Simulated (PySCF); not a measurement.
Calculated NMR data

Fast rotation and ring inversion assumed for equivalent nuclei, no relativistic terms, one computed conformer, no solvent. GFN2-xTB geometry; NMR shieldings at PBE0/pcSseg-1/GIAO; PySCF 2.14.0 with density-fitted response routines.

References, each an isolated molecule treated in the same way: TMS for 1H and 13C. Splittings of carbon signals by F and P are missing where no couplings were computed. Where no couplings were computed, multiplicities follow the n + 1 count of equivalent neighbours, and m marks all less simple cases (inequivalent or close neighbours, rings, F or P nearby). Shifts are as computed. Against solution values, carbons near 30 ppm lie about +3 ppm off and those near 130 ppm about +5 ppm. Of 1211 compounds with measured shifts, 218 miss one by over three times the rms of a fit or turn the order of signals round; such compounds aren't used in these exercises.

Compound 1 (C7H10). 1H NMR (600 MHz, computed): δ 4.97 (s, 2H), 2.02 (s, 3H), 0.83 (m, 2H), 0.55 (m, 1H), 0.40 (m, 2H). 13C{1H} NMR (computed): δ 215.7 (C), 111.5 (C), 82.1 (CH2), 23.8 (CH3), 13.4 (CH2), 12.2 (CH). Structure: `C=C=C(C)C1CC1`.

Compound 2 (C7H7FO). 1H NMR (600 MHz, computed): δ 7.66 (m, 2H), 7.37 (d, 2H), 7.35 (t, 1H), 6.06 (m, 2H). 13C{1H} NMR (computed): δ 164.6, 135.2, 128.1, 120.8, 103.4. Structure: SMILES FCOc1ccccc1.

Two timed runs behind this (PBE0/pcSseg-1 NMR shielding; inputs of 16 to 17 atoms) needed 21 s of wall time each, on one thread of Arm Neoverse V1 (where recorded). Some hosts were shared with other jobs.
